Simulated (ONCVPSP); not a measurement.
What one change does to a pseudopotential (actinium, ONCV)

ONCVPSP 4.0.1 input, shortened (lines: element, Z, core and valence counts, functional; n l f; lmax; l rc ep ncon nbas qcut; lloc lpopt rc5 dvloc0; l nproj debl; icmod fcfact rcfact), PBEsol, scalar-relativistic:

```
  Ac 89.00   13    4  -116133      upf
    1    0    2.00
    2    0    2.00
    2    1    6.00
    3    0    2.00
    3    1    6.00
    3    2   10.00
    4    0    2.00
    4    1    6.00
    4    2   10.00
    4    3   14.00
    5    0    2.00
    5    1    6.00
    5    2   10.00
    6    0    2.00
    6    1    6.00
    6    2    1.00
    7    0    1.00
    3
    0    2.85    0.00    4    7    5.60
    1    3.20    0.00    3    7    4.80
    2    4.00    0.00    4    8    4.10
    3    3.70    0.23    3    6    2.60
    4    5    2.30    1.00
    0    2    0.40
    1    2    1.20
    2    1    1.10
    3    3    0.60
    3    4.00    1.05
```

In the p channel the program set the typed energies aside and used -0.952, 0.050 Ha. In the f channel the program set the typed energies aside and used -0.207, 0.393, 0.993 Ha.

Change: s: rc 3.32.

Cutoffs: the cutoffs (Ha) at which the residual kinetic energy of the hardest occupied pseudo-wave falls to 1 and 0.1 mHa per electron; they do not see the model core or the augmentation charge, which bear on the density cutoff. Errors are all-electron minus pseudo energies relative to the spin-unpolarised reference configuration.

Q: What does the change do?

A: The potential gets softer (8.7 Ha and 11 Ha → 6.8 Ha and 8.9 Ha); the bound ghosts move from f to f, s; of the 4 tests that both files solve, the error grows in 1 and shrinks in 1 by more than 15 % and 0.3 meV (median size 2.2 → 2.4 meV). A larger radius leaves more room for a smooth pseudo-wave, so fewer plane waves are needed.

```csv
quantity,base,changed
"cutoff, loose",8.7 Ha,6.8 Ha
"cutoff, tight",11 Ha,8.9 Ha
loose cutoff by channel,"s 8.7 Ha, p 3.9 Ha, d 4.1 Ha","s 6.8 Ha, p 3.9 Ha, d 4.1 Ha"
bound ghosts,f,"s, f"
GHOST(+) flags under 300 eV,f at 243.6 eV,f at 243.6 eV
"error for 6s2 6p6 6d1 7s2, meV [ΔE -6.30 eV]",+1.3,+0.1
"error for 6s2 6p6 6d1 7s0, meV [ΔE 11.24 eV]",-3.2,-4.6
"error for 6s2 6p6 6d0 7s0, meV [ΔE 28.28 eV]",-5.0,-5.7
"error for 6s2 6p6 6d1.5 7s1.5, meV [ΔE -5.43 eV]",+0.3,-0.2
p: phases at 3.25 bohr within 0.05 rad from the reference energy up to (Ha; the scan ends near 5),2.4,2.4
d: phases at 4.06 bohr within 0.05 rad from the reference energy up to (Ha; the scan ends near 5),0.3,0.3
f: phases at 3.75 bohr within 0.05 rad from the reference energy up to (Ha; the scan ends near 5),-0.2,-0.2
"rms error of d²Exc/dni dnj with the model core, mHa",1.95,1.78
```

Changed file: The cutoffs count occupied waves only; projector 3 of the f channel, the hardest unoccupied one, needs 21 Ha at the loose tolerance. A true bound ghost makes a file unfit for plane-wave use even where its test errors are small: the radial tests pick states by their node count and pass the ghost by.

Run times: of two timed runs behind this, the shorter took 6 s of wall time and the longer 6.1 s, on one thread (processor not recorded).
